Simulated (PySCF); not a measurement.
Identify the unknown among the candidates.

All candidates are C5H10O3Si.

| technique | computed result |
| --- | --- |
| UV, first state | lowest singlet excitation: 6.60 eV (188 nm, f = 0.008) [TDDFT CAM-B3LYP/def2-SVPD] |
| UV, strongest line | among the 10 lowest singlet transitions: S3 at 7.29 eV (170 nm, f = 0.291) [TDDFT CAM-B3LYP/def2-SVPD] |
| Rotational structure | rotational constants A, B, C: 1.832, 1.252, 0.958 GHz [PBE0-D3(BJ)/def2-SVP] |
| Triplet | lowest triplet excitation (Tamm–Dancoff): 4.23 eV [TDA CAM-B3LYP/def2-SVPD] |
| Valence photoelectron | vertical ionisation energy: 9.93 eV [ΔSCF CAM-B3LYP/def2-SVPD] |
| 13C NMR | chemical shifts (computed TMS as zero) by class: 136.3 (1 C), 122.2 (1 C), 68.1 (2 C), 52.2 (1 C) ppm [GIAO KT3/pcSseg-1] |
| 1H NMR | chemical shifts (computed TMS as zero) by class: 6.26 (1 H), 6.24 (1 H), 5.80 (1 H), 4.02 (2 H), 3.90 (2 H), 3.67 (3 H) ppm [GIAO KT3/pcSseg-1] |
| Dipole | 1.27 D [CAM-B3LYP/def2-SVPD] |
| Polarisability | 89.5 au [CAM-B3LYP/def2-SVPD] |

The electronic properties come from PySCF, for the isolated species, density fitting. Levels stand in brackets. The structure is a single PBE0-D3(BJ)/def2-SVP conformer in the gas phase; no vibrational or solvent corrections. Each NMR value is the plain mean over a class of atoms that symmetry, rotation or inversion makes alike.

Question: Which candidate is it?
A. `COC(=O)[Si@@H]1CCCO1`
B. `C=CCO[SiH2]OC(C)=O`
C. `CC(=O)O[Si@@H]1CCCO1`
D. `C=C[Si]1(OC)OCCO1`
E. `C=CC[Si]1(O)OCCO1`

Answer: D. It is `C=C[Si]1(OC)OCCO1`. Numbering: `[CH2:1]=[CH:2][Si:3]1([O:4][CH3:5])[O:6][CH2:7][CH2:8][O:9]1`. Its formula, C5H10O3Si, gives 2 degrees of unsaturation: 1 ring and 1 π bond in the structure found. 5 carbons fall into 4 classes; from least to most shielded: terminal =CH2 carbon [C1] (136.3 ppm), alkene CH carbon [C2] (122.2 ppm), ring sp3 carbon bound to oxygen [C7/C8] (68.1 ppm, 2 C), methoxy carbon [C5] (52.2 ppm). Hydrogen classes from least to most shielded: 1 H on a terminal =CH2 carbon, C1 (6.26 ppm), 1 H on a terminal =CH2 carbon, C1 (6.24 ppm), 1 H on an alkene CH carbon, C2 (5.80 ppm), 2 H on 2 like atoms (sp3 carbon bound to oxygen), C7/C8 (4.02 ppm), 2 H on 2 like atoms (sp3 carbon bound to oxygen), C7/C8 (3.90 ppm), 3 H on a methoxy carbon, C5 (3.67 ppm). The first electron is taken from the HOMO, whose largest Löwdin shares are 0.27 on a silyl ether oxygen, 0.19 on a silyl ether oxygen, 0.09 on an sp3 carbon bound to oxygen and 0.08 on a silyl ether oxygen. The optimised geometry has point group C1 and is an asymmetric top.

The others, at the same levels:
- `COC(=O)[Si@@H]1CCCO1` fails: its computed lowest singlet excitation is 4.93 eV (251 nm, f = 0.003) (against 6.60 eV), vertical ionisation energy is 9.64 eV (against 9.93 eV) and static isotropic polarisability is 92.3 au (against 89.5 au).
- `C=CCO[SiH2]OC(C)=O` fails: it has 5 carbon classes against 4; its computed 13C shifts are 164.4 (1 C), 135.1 (1 C), 111.3 (1 C), 68.3 (1 C), 21.1 (1 C) ppm, 1H shifts are 6.06 (1 H), 5.21 (1 H), 5.19 (2 H), 5.10 (1 H), 4.32 (2 H), 2.00 (3 H) ppm and lowest singlet excitation is 5.88 eV (211 nm, f = 0.001) (against 6.60 eV).
- `C=CC[Si]1(O)OCCO1` fails: its computed 13C shifts are 129.6 (1 C), 111.4 (1 C), 68.2 (2 C), 19.5 (1 C) ppm, 1H shifts are 5.66 (1 H), 5.06 (1 H), 4.96 (1 H), 3.86 (2 H), 3.85 (2 H), 1.81 (2 H), 1.73 (1 H) ppm and lowest singlet excitation is 6.88 eV (180 nm, f = 0.248) (against 6.60 eV).
- `CC(=O)O[Si@@H]1CCCO1` fails: its computed lowest singlet excitation is 5.89 eV (210 nm, f = 0.000) (against 6.60 eV), vertical ionisation energy is 10.27 eV (against 9.93 eV) and lowest triplet excitation (Tamm–Dancoff) is 5.40 eV (against 4.23 eV).

Wall times with 19 atoms in the input: KT3/pcSseg-1 NMR shielding (3 runs), 44 to 49 s each; PBE0-D3(BJ)/def2-SVP geometry optimisation, 4 min; TDDFT CAM-B3LYP/def2-SVPD (5 runs), 5.4 to 9 min each. They ran on one thread of Arm Neoverse V1 or Arm Neoverse V2. The times give a sense of scale, and aren't a controlled comparison. The hosts were shared, so the times are rough.
